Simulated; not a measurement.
Results of a calculation; reference values are marked as such.
Species: Fr4+. Configuration: [Hg] 6p3 (the NIST ground configuration).

Code: a radial shooting solver on a logarithmic mesh with Libxc functionals. Model: non-relativistic Kohn-Sham, PBE, spin-polarised, spherical densities, point nucleus; open shells are filled with parallel spins first (spin-orbit coupling, left out, can overturn this in heavy ions); relativity is left out, which matters for an element this heavy.

Energy parts (hartree):
part                       energy
total                 -22476.1498
kinetic                22471.4073
electron-nucleus      -53266.6421
Hartree                 8716.1003
exchange-correlation    -397.0153

Orbitals (lengths in bohr, moments of r in powers of bohr; r(90%) holds 90 % of the orbital's charge):
orbital  occ.  eigenvalue (hartree)      <r^2>  r(90%)
1s up       1             -3286.811  0.0004039  0.0309
1s down     1             -3286.807  0.0004039  0.0309
2s up       1             -563.4611   0.006232   0.112
2s down     1             -563.4597   0.006232   0.112
2p up       3             -543.9934   0.004583  0.0992
2p down     3             -543.9908   0.004583  0.0992
3s up       1             -139.4725    0.03792   0.266
3s down     1             -139.4706    0.03792   0.266
3p up       3             -130.0790    0.03471   0.258
3p down     3             -130.0766    0.03471   0.258
3d up       5             -112.5383    0.02642   0.232
3d down     5             -112.5360    0.02642   0.232
4s up       1             -34.35783     0.1746   0.562
4s down     1             -34.35417     0.1746   0.561
4p up       3             -30.12494     0.1766   0.569
4p down     3             -30.12098     0.1766   0.569
4d up       5             -22.26826     0.1788   0.583
4d down     5             -22.26409     0.1788   0.583
4f up       7             -11.48802     0.1786   0.607
4f down     7             -11.48366     0.1786   0.607
5s up       1              -7.95213     0.7860    1.19
5s down     1              -7.94173     0.7851    1.18
5p up       3              -6.41062     0.8770    1.26
5p down     3              -6.39949     0.8745    1.26
5d up       5              -3.78855      1.178    1.49
5d down     5              -3.77082      1.163    1.48
6s up       1              -2.17371      3.864    2.62
6s down     1              -2.07724      3.848    2.63
6p up       3              -1.74824      4.727    2.91
6p down     0              -1.64850      4.781    2.94

The highest occupied level is 6p up at -47.572 eV. Virial ratio -V/T = 2.00021.

The run behind this took 0.35 s on one thread (processor not recorded).
